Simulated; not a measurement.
Values are calculated unless marked as measured or tabulated.
The silver ion Ag+, configuration [Kr] 4d10 (the NIST ground configuration).

Level of theory: Dirac Kohn-Sham, PW91, spin-unpolarised, spherical densities, point nucleus (a radial shooting solver on a logarithmic mesh with Libxc functionals).

Energy parts (hartree):
| part | energy |
|---|---|
| total | -5317.78406 |
| kinetic | 5565.28607 |
| electron-nucleus | -12882.08108 |
| Hartree | 2149.12517 |
| exchange-correlation | -150.11423 |

Orbitals (lengths in bohr, moments of r in powers of bohr; <r^-3> diverges for s and p1/2; r(90%) holds 90 % of the orbital's charge):
orbital  occ.  eigenvalue (hartree)      <r>     <r^2>  r(90%)  <r^-3>  small-component weight
1s1/2       2             -930.7532  0.03111  0.001308  0.0558       -                2.96e-02
2s1/2       2             -137.2612   0.1345   0.02140   0.208       -                6.21e-03
2p1/2       2             -127.5872   0.1141   0.01599   0.187       -                6.22e-03
2p3/2       4             -121.1410   0.1192   0.01732   0.194    3496                5.97e-03
3s1/2       2             -25.40823   0.3683    0.1553   0.543       -                1.75e-03
3p1/2       2             -21.55924   0.3600    0.1508   0.543       -                1.69e-03
3p3/2       4             -20.42172   0.3709    0.1598   0.558   627.4                1.62e-03
3d3/2       4             -13.60431   0.3437    0.1409   0.544   96.38                1.51e-03
3d5/2       6             -13.37525   0.3473    0.1436   0.549   90.72                1.49e-03
4s1/2       2              -3.79631   0.9123    0.9441    1.33       -                4.41e-04
4p1/2       2              -2.58657   0.9799     1.102    1.45       -                3.83e-04
4p3/2       4              -2.39955    1.012     1.175    1.50   103.0                3.63e-04
4d3/2       4              -0.59017    1.374     2.314    2.21   9.073                2.11e-04
4d5/2       6              -0.56931    1.397     2.393    2.26   8.393                2.06e-04

The highest occupied level is 4d5/2 at -15.492 eV. Summed over all electrons, <r^2> = 35.23 bohr^2, which gives a Langevin (diamagnetic) susceptibility term of -27.9 x 10^-6 cm^3/mol. For comparison, the ionisation energy in NIST's Atomic Spectra Database is 21.484 eV (measured). In exact Kohn-Sham theory the highest level is minus the ionisation energy, but local and semilocal functionals leave it too shallow, through self-interaction and a potential that decays too fast; potentials with the right tail come closer. The density falls to 0.001 e/bohr^3 at r = 3.59 bohr.

Time and hardware: the run behind this took 0.13 s on one thread (processor not recorded).
